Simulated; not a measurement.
Values are calculated unless marked as measured or tabulated.
Task: These are the eigenvalues of the occupied orbitals of an atom or ion with whole-number occupations (hartree). Code: a radial shooting solver on a logarithmic mesh with Libxc functionals. Model: non-relativistic Kohn-Sham, PBE, spin-polarised, spherical densities, point nucleus.

orbital  eigenvalue
1s down   -4177.878
1s up     -4177.877
2s up     -778.9805
2s down   -778.9601
2p up     -756.8859
2p down   -756.8742
3s up     -240.5359
3s down   -240.2332
3p up     -229.6793
3p down   -229.4063
3d up     -209.4560
3d down   -209.2630
4s up     -99.28360
4s down   -99.02003
4p up     -94.16439
4p down   -93.89708
4d up     -84.69344
4d down   -84.40947
4f up     -71.84683
4f down   -71.50291

Which element is it, and in what charge state? The configuration may be excited. Open shells, if any, are filled with parallel spins first.

Result: Z = 97, berkelium, charge +41: Bk41+ in [Kr] 4d10 4f10. The list shows which subshells hold electrons but not how many an open one holds; the 1s level, -4177.9 hartree, gives Z - s = 91.4 by -(Z - s)^2/2, which with screening narrows Z to a few neighbours, and the depths of the outer levels then fix element, charge and occupations together.

The calculation behind this needed 0.17 s of wall time on one thread (processor not recorded).
